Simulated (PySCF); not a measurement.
One of the candidates below gave these computed data.

All candidates are C6H12N (charge +1).

* 1H NMR: chemical shifts (computed TMS as zero) by class: 4.64 (2 H), 4.36 (2 H), 3.32 (3 H), 2.60 (2 H), 1.50 (3 H) ppm [GIAO PBE0/pcSseg-1]
* NMR, other nuclei: isotropic shieldings of nuclei other than C and H, by class: 191 (1 N) ppm [GIAO PBE0/pcSseg-1]
* Rotational structure: rotational constants A, B, C: 12.812, 0.807, 0.778 GHz [GFN2-xTB]
* 13C NMR: chemical shifts (computed TMS as zero) by class: 115.1 (1 C), 67.7 (1 C), 47.1 (1 C), 35.8 (1 C), 14.9 (1 C), 14.8 (1 C) ppm [GIAO PBE0/pcSseg-1]

The electronic properties come from PySCF, for the isolated species, density fitting. Levels stand in brackets. One conformer (not necessarily the lowest) at the GFN2-xTB geometry, without solvent, vibrations or thermal averaging. NMR classes are plain means over equivalent atoms (diastereotopic ones count apart unless rotation or inversion swaps them), as if these changed places fast.

Question: Which candidate is it?
A. `C#CC[N+](C)(C)C`
B. `C=C[C@H]1CCC[NH2+]1`
C. `CCC#CC[NH2+]C`

Answer: C. It is `CCC#CC[NH2+]C`. Numbering: `[CH3:1][CH2:2][C:3]#[C:4][CH2:5][NH2+:6][CH3:7]`. 6 carbons fall into 6 classes; from least to most shielded: alkyne carbon [C3] (115.1 ppm), alkyne carbon [C4] (67.7 ppm), sp3 carbon bound to nitrogen [C5] (47.1 ppm), N-methyl carbon [C7] (35.8 ppm), propargylic carbon [C2] (14.9 ppm), methyl carbon [C1] (14.8 ppm). Hydrogen classes from least to most shielded: 2 H on an ammonium nitrogen, N6 (4.64 ppm), 2 H on an sp3 carbon bound to nitrogen, C5 (4.36 ppm), 3 H on an N-methyl carbon, C7 (3.32 ppm), 2 H on a propargylic carbon, C2 (2.60 ppm), 3 H on a methyl carbon, C1 (1.50 ppm). The other shieldings belong to: 191 ppm, ammonium nitrogen [N6]. The optimised geometry has point group C1 and is an asymmetric top.

The others, at the same levels:
- `C=C[C@H]1CCC[NH2+]1` fails: its computed 13C shifts are 140.0 (1 C), 119.7 (1 C), 67.5 (1 C), 52.1 (1 C), 30.6 (1 C), 26.0 (1 C) ppm, 1H shifts are 6.65 (1 H), 6.13 (1 H), 5.38 (1 H), 4.92 (1 H), 4.67 (1 H), 4.52 (1 H), 3.97 (1 H), 3.57 (1 H), 2.93 (1 H), 2.82 (1 H), 2.36 (1 H), 2.23 (1 H) ppm and rotational constant A is 5.219 GHz (against 12.812 GHz).
- `C#CC[N+](C)(C)C` fails: it has 4 carbon classes against 6; its computed 13C shifts are 98.1 (1 C), 71.9 (1 C), 58.6 (1 C), 52.6 (3 C) ppm, 1H shifts are 4.06 (2 H), 3.24 (9 H), 2.99 (1 H) ppm and rotational constant A is 4.677 GHz (against 12.812 GHz).

Each candidate is one conformer, not necessarily the lowest. The conformers computed, where there is a choice (atom-mapped SMILES and torsion angles):
- `[CH3:1][CH2:2][C:3]#[C:4][CH2:5][NH2+:6][CH3:7]`: C4–C5–N6–C7 180°
- `[CH:1]#[C:2][CH2:3][N+:4]([CH3:5])([CH3:6])[CH3:7]`: C2–C3–N4–C5 180°

The conformers of `C=C[C@H]1CCC[NH2+]1` aren't listed.

Cost: 4 timed runs behind this (inputs of 19 atoms) took 37 s to 1.7 min of wall time each, on one thread of AMD EPYC 7R43 (where recorded). Some hosts were shared, so the times are rough.
